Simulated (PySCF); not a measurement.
C$_{3}$H$_{12}$AsGa, triplet, geometry from GFN2-xTB (such geometries of metal compounds can be far from the true shape) (a higher spin typed on purpose: for a closed-shell molecule this is an excited state). Base run: HF/3-21G (PySCF).

PySCF was given this input:
```python
from pyscf import gto, scf

mol = gto.Mole()
mol.atom = '''
    Ga   -1.597140    0.787028    1.276204
    C    -0.254839    2.153222    0.011611
    H     0.547250    1.535175   -0.378728
    H     0.094253    2.826362    0.789144
    H    -0.799018    2.674790   -0.764989
    C    -0.223931   -0.512953    2.273815
    H     0.355938    0.022092    3.027323
    H     0.457871   -0.890523    1.505564
    H    -0.717302   -1.357883    2.755962
    C    -1.873823   -0.115106   -0.811475
    H    -2.417192    0.550083   -1.471139
    H    -2.461063   -0.988720   -0.542597
    H    -0.900605   -0.391229   -1.205744
    As    1.928435   -1.002453   -1.387136
    H     1.511815   -0.542229   -2.749488
    H     1.175212   -2.274335   -1.607641
    H     3.141387   -1.631489   -1.988213
'''
mol.basis = '3-21g'
mol.charge = 0
mol.spin = 2
mol.verbose = 4
mol.build()

mf = scf.UHF(mol)
mf.kernel()
```

Each row names what was changed in the base input (with any setting that the change needs).

```
change                                                                                                                  ΔE vs base (mEh)  fitting functions  dipole (D)
----------------------------------------------------------------------------------------------------------------------  ----------------  -----------------  ----------
base                                                                                                                               0.000                  -        1.89
auxbasis = def2-tzvp-ri                                                                                                          -4503.5                726        1.85
auxbasis = cc-pvdz-jkfit                                                                                                          1106.8                828        1.90
auxbasis = cc-pvqz-jkfit                                                                                                           0.594               1366        1.89
auxbasis = default (with mf = mf.density_fit())                                                                                    1.855                973        1.89
auxbasis = even-tempered beta=1.6                                                                                                 -0.692                986        1.92
only_dfj = on; auxbasis = def2-universal-jfit                                                                                    -12.442                395        1.90
auxbasis = def2-universal-jfit                                                                                                   40365.2                395        1.77
exchange = seminumerical (SGX) (with mf = sgx.sgx_fit(mf, auxbasis='def2-universal-jfit'); with mf.with_df.dfj = True)           -12.445                395        1.90
auxbasis = cc-pvtz-jkfit                                                                                                           0.552               1011        1.89
```

A fitting set is made for a task (jfit for Coulomb, jkfit for Coulomb and exchange, ri for correlation) and for a family of orbital bases.

Open shells are given as the SCF converged; they aren't shown to be the lowest states, and a large step between rows can be another state.
